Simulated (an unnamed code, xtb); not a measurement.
**Ranking isomers of C3H7FOS2**

3 gas-phase structures of C3H7FOS2, from a drawn sample of its isomers (lower ones may exist). Each was relaxed with GFN2-xTB; where two conformers were screened, the lower at r2SCAN-D4/def2-SVP is listed:

A. `COCSSCF`, a singlet
B. `CO[C@H](F)SSC`, a singlet
C. `CSSCOCF`, a singlet

Estimate their order in r2SCAN-D4/def2-SVP energy at these geometries, lowest first.

Calculated order at r2SCAN-D4/def2-SVP: C (0.0), B (1.8), A (9.3) kcal/mol.

Energies above the lowest of each column, in kcal/mol; the last columns are at PBE-D3(BJ)/def2-SVP geometries:

```tsv
structure	GFN2-xTB	HF/STO-3G	r2SCAN-D4/def2-SVP	PBE-D3(BJ)/def2-SVP	CCSD(T)/def2-SVP + ΔMP2/def2-TZVPP
C	0.0	2.8	0.0	0.0	0.0
B	2.1	0.0	1.8	2.4	2.9
A	6.6	8.3	9.3	8.4	9.5
```

CCSD(T)/def2-SVP + ΔMP2/def2-TZVPP puts C lowest; HF/STO-3G picks B. Flexible structures stand in one conformer each, not always the lowest. ΔMP2 is the change of the MP2 energy from the smaller to the larger basis.

Programs: unnamed code, xtb 6.7.1.

Wall-clock times with 14 atoms in the input: unnamed code (15 runs), 0.2 to 28 s each. They ran on 4 threads of Arm Neoverse V1. Each time covers all that its run computed. The hosts were shared, and the unnamed code was a development build.
